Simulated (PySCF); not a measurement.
The PySCF input:
```python
from pyscf import gto, scf, mp

mol = gto.Mole()
mol.atom = '''
    N     2.26898850   -0.34589154    0.26581677
    C     0.91756321   -0.12718200    0.07978234
    C     0.32384857    1.05784892    0.51488921
    C    -1.03918263    1.24264988    0.39414758
    C    -1.83576132    0.25579586   -0.16255361
    C    -1.25309513   -0.92291663   -0.59783701
    C     0.10910245   -1.11615687   -0.48096117
    H     2.68780582   -1.05943881   -0.30846466
    H     2.83930297    0.47425910    0.39407885
    H     0.94292242    1.83040004    0.94949780
    H    -1.48309267    2.16698132    0.73495964
    H    -2.90066566    0.40457570   -0.25771264
    H    -1.86492136   -1.69850304   -1.03570909
    H     0.56087799   -2.03726852   -0.82217146
'''
mol.basis = '6-31g**'
mol.verbose = 4
mol.build()

mf = scf.RHF(mol)
mf.kernel()

pt = mp.MP2(mf, frozen=7)
pt.kernel()
print('E(MP2) = %.10f' % pt.e_tot)
```

### Question
What is the computed SCF-reference Mulliken (on the basis functions themselves) charges in atom order (MP2/6-31G** (PySCF))?

### Answer
N1 -0.76, C2 0.29, C3 -0.19, C4 -0.12, C5 -0.19, C6 -0.12, C7 -0.19, H8 0.29, H9 0.29, H10 0.14, H11 0.15, H12 0.14, H13 0.15, H14 0.14

### Question
Estimate the number of basis functions that MP2/6-31G** returns for this input.

### Answer
133

### Question
What is the computed SCF-reference HOMO-LUMO gap (MP2/6-31G**)?

### Answer
11.85 eV

### Question
Predict the MP2 correlation energy from MP2/6-31G**.

### Answer
-0.9503 Eh

### Question
Estimate the SCF-reference dipole moment that MP2/6-31G** returns for this input.

### Answer
1.55 D
